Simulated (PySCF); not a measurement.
Isomers of C6H16OSi2.

All values: PBE0/pcSseg-1 (PySCF) at GFN2-xTB geometries, gas phase, one conformer each.

Question: Rank by the highest IAO charge on any atom, lowest value first.
A. `[CH3:1][Si:2]([CH3:3])([CH3:4])[O:5][Si:6]1([CH3:7])[CH2:8][CH2:9]1` with Si2–O5–Si6–C7 169°
B. `[CH3:1][C:2]([CH3:3])([CH3:4])[C@@H:5]1[CH2:6][SiH2:7][O:8][SiH2:9]1` with C2–C5–C6–Si7 -163°, C5–C6–Si7–O8 25°, C6–Si7–O8–Si9 -7°, Si7–O8–Si9–C5 -9°
C. `[CH3:1][CH2:2][SiH2:3][C@@H:4]1[CH2:5][O:6][C@@H:7]([SiH3:8])[CH2:9]1` with C1–C2–Si3–C4 59°, C2–Si3–C4–C5 173°, Si3–C4–C5–O6 -162°, C4–C5–O6–C7 26°, C5–O6–C7–Si8 -125°, O6–C7–C9–C4 -21°
D. `[CH3:1][CH:2]([CH3:3])[Si@@H:4]1[CH2:5][CH2:6][Si@H:7]([CH3:8])[O:9]1` with C1–C2–Si4–C5 170°, C2–Si4–C5–C6 -144°, Si4–C5–C6–Si7 30°, C5–C6–Si7–C8 94°, C6–Si7–O9–Si4 3°
E. `[CH3:1][CH:2]([CH3:3])[Si@H:4]([SiH3:5])[CH:6]1[CH2:7][O:8][CH2:9]1` with C1–C2–Si4–Si5 64°, C2–Si4–C6–C7 -24°
F. `[CH3:1]/[CH:2]=[C:3](\[O:4][SiH3:5])[C:6]([CH3:7])([CH3:8])[SiH3:9]` with C2–C3–O4–Si5 59°, C2–C3–C6–C7 17°

Answer: E (+0.589 e), C (+0.747 e), F (+0.866 e), B (+1.001 e), D (+1.132 e), A (+1.288 e).

Question: Rank by HOMO–LUMO gap, highest first.
A. `[CH3:1][CH:2]([CH3:3])[Si@H:4]([SiH3:5])[CH:6]1[CH2:7][O:8][CH2:9]1` with C1–C2–Si4–Si5 64°, C2–Si4–C6–C7 -24°
B. `[CH3:1][CH2:2][Si:3]([CH3:4])([CH3:5])[O:6][SiH:7]1[CH2:8][CH2:9]1` with C1–C2–Si3–C4 -64°, C2–Si3–O6–Si7 168°, Si3–O6–Si7–C8 21°
C. `[CH3:1][Si:2]([CH3:3])([CH3:4])[O:5][Si:6]1([CH3:7])[CH2:8][CH2:9]1` with Si2–O5–Si6–C7 169°
D. `[CH3:1][CH2:2][SiH2:3][SiH2:4][C:5]([CH3:6])([CH3:7])[CH:8]=[O:9]` with C1–C2–Si3–Si4 178°, C2–Si3–Si4–C5 162°, Si3–Si4–C5–C6 170°, Si4–C5–C8–O9 -60°
E. `[CH3:1][Si@@H:2]([O:3][SiH3:4])[CH:5]1[CH2:6][CH2:7][CH2:8][CH2:9]1` with C1–Si2–O3–Si4 71°, C1–Si2–C5–C6 -57°, Si2–C5–C6–C7 -163°, C5–C6–C7–C8 23°, C6–C7–C8–C9 3°, C7–C8–C9–C5 -27°
F. `[CH3:1]/[CH:2]=[C:3](\[O:4][SiH3:5])[C:6]([CH3:7])([CH3:8])[SiH3:9]` with C2–C3–O4–Si5 59°, C2–C3–C6–C7 17°

Answer: E (8.07 eV), B (7.47 eV), C (7.23 eV), A (7.10 eV), F (6.87 eV), D (6.11 eV).

Question: Rank by the lowest IAO charge on any atom, highest value first.
A. `[CH3:1][CH2:2][Si:3]([CH3:4])([CH3:5])[O:6][SiH:7]1[CH2:8][CH2:9]1` with C1–C2–Si3–C4 -64°, C2–Si3–O6–Si7 168°, Si3–O6–Si7–C8 21°
B. `[CH3:1][CH:2]([CH3:3])[Si@@H:4]1[CH2:5][CH2:6][Si@H:7]([CH3:8])[O:9]1` with C1–C2–Si4–C5 170°, C2–Si4–C5–C6 -144°, Si4–C5–C6–Si7 30°, C5–C6–Si7–C8 94°, C6–Si7–O9–Si4 3°
C. `[CH3:1][CH2:2][SiH2:3][SiH2:4][C:5]([CH3:6])([CH3:7])[CH:8]=[O:9]` with C1–C2–Si3–Si4 178°, C2–Si3–Si4–C5 162°, Si3–Si4–C5–C6 170°, Si4–C5–C8–O9 -60°
D. `[CH3:1]/[CH:2]=[C:3](\[O:4][SiH3:5])[C:6]([CH3:7])([CH3:8])[SiH3:9]` with C2–C3–O4–Si5 59°, C2–C3–C6–C7 17°
E. `[CH3:1][CH:2]([CH3:3])[Si@H:4]([SiH3:5])[CH:6]1[CH2:7][O:8][CH2:9]1` with C1–C2–Si4–Si5 64°, C2–Si4–C6–C7 -24°

Answer: E (-0.424 e), C (-0.528 e), D (-0.612 e), A (-0.855 e), B (-0.888 e).

All values together:

```tsv
SMILES	μ (D)	HOMO (eV)	LUMO (eV)	lowest IAO charge (e)	highest IAO charge (e)	lowest Hirshfeld charge (e)	highest Hirshfeld charge (e)
CC(C)(C)[C@@H]1C[SiH2]O[SiH2]1	2.11	-7.91	0.40	-0.890 (O)	+1.001 (Si)	-0.320 (O)	+0.407 (Si)
CC(C)[Si@@H]1CC[Si@H](C)O1	1.54	-7.67	1.01	-0.888 (O)	+1.132 (Si)	-0.316 (O)	+0.430 (Si)
CC[SiH2][C@@H]1CO[C@@H]([SiH3])C1	1.99	-6.84	0.68	-0.529 (C)	+0.747 (Si)	-0.155 (C)	+0.341 (Si)
C[Si](C)(C)O[Si]1(C)CC1	0.62	-6.29	0.94	-0.855 (O)	+1.288 (Si)	-0.299 (O)	+0.471 (Si)
CC[Si](C)(C)O[SiH]1CC1	0.77	-6.50	0.97	-0.855 (O)	+1.275 (Si)	-0.298 (O)	+0.466 (Si)
C/C=C(\O[SiH3])C(C)(C)[SiH3]	1.36	-6.57	0.30	-0.612 (O)	+0.866 (Si)	-0.178 (O)	+0.389 (Si)
CC[SiH2][SiH2]C(C)(C)C=O	2.34	-7.24	-1.13	-0.528 (C)	+0.481 (Si)	-0.195 (O)	+0.243 (Si)
C[Si@@H](O[SiH3])C1CCCC1	0.83	-7.73	0.35	-0.885 (O)	+1.146 (Si)	-0.299 (O)	+0.430 (Si)
CC(C)[Si@H]([SiH3])C1COC1	1.29	-7.13	-0.03	-0.424 (O)	+0.589 (Si)	-0.167 (O)	+0.273 (Si)
```

Conformers: `[CH3:1][C:2]([CH3:3])([CH3:4])[C@@H:5]1[CH2:6][SiH2:7][O:8][SiH2:9]1` with C2–C5–C6–Si7 -163°, C5–C6–Si7–O8 25°, C6–Si7–O8–Si9 -7°, Si7–O8–Si9–C5 -9°; `[CH3:1][CH:2]([CH3:3])[Si@@H:4]1[CH2:5][CH2:6][Si@H:7]([CH3:8])[O:9]1` with C1–C2–Si4–C5 170°, C2–Si4–C5–C6 -144°, Si4–C5–C6–Si7 30°, C5–C6–Si7–C8 94°, C6–Si7–O9–Si4 3°; `[CH3:1][CH2:2][SiH2:3][C@@H:4]1[CH2:5][O:6][C@@H:7]([SiH3:8])[CH2:9]1` with C1–C2–Si3–C4 59°, C2–Si3–C4–C5 173°, Si3–C4–C5–O6 -162°, C4–C5–O6–C7 26°, C5–O6–C7–Si8 -125°, O6–C7–C9–C4 -21°; `[CH3:1][Si:2]([CH3:3])([CH3:4])[O:5][Si:6]1([CH3:7])[CH2:8][CH2:9]1` with Si2–O5–Si6–C7 169°; `[CH3:1][CH2:2][Si:3]([CH3:4])([CH3:5])[O:6][SiH:7]1[CH2:8][CH2:9]1` with C1–C2–Si3–C4 -64°, C2–Si3–O6–Si7 168°, Si3–O6–Si7–C8 21°; `[CH3:1]/[CH:2]=[C:3](\[O:4][SiH3:5])[C:6]([CH3:7])([CH3:8])[SiH3:9]` with C2–C3–O4–Si5 59°, C2–C3–C6–C7 17°; `[CH3:1][CH2:2][SiH2:3][SiH2:4][C:5]([CH3:6])([CH3:7])[CH:8]=[O:9]` with C1–C2–Si3–Si4 178°, C2–Si3–Si4–C5 162°, Si3–Si4–C5–C6 170°, Si4–C5–C8–O9 -60°; `[CH3:1][Si@@H:2]([O:3][SiH3:4])[CH:5]1[CH2:6][CH2:7][CH2:8][CH2:9]1` with C1–Si2–O3–Si4 71°, C1–Si2–C5–C6 -57°, Si2–C5–C6–C7 -163°, C5–C6–C7–C8 23°, C6–C7–C8–C9 3°, C7–C8–C9–C5 -27°; `[CH3:1][CH:2]([CH3:3])[Si@H:4]([SiH3:5])[CH:6]1[CH2:7][O:8][CH2:9]1` with C1–C2–Si4–Si5 64°, C2–Si4–C6–C7 -24°.

Time and hardware: 9 timed runs behind this (PBE0/pcSseg-1 NMR shielding; inputs of 25 atoms) needed 53 s to 3.4 min of wall time each (median 71 s), on one thread of Arm Neoverse N1 or Intel Xeon at 2.5 GHz (where recorded). Some hosts were shared with other jobs.
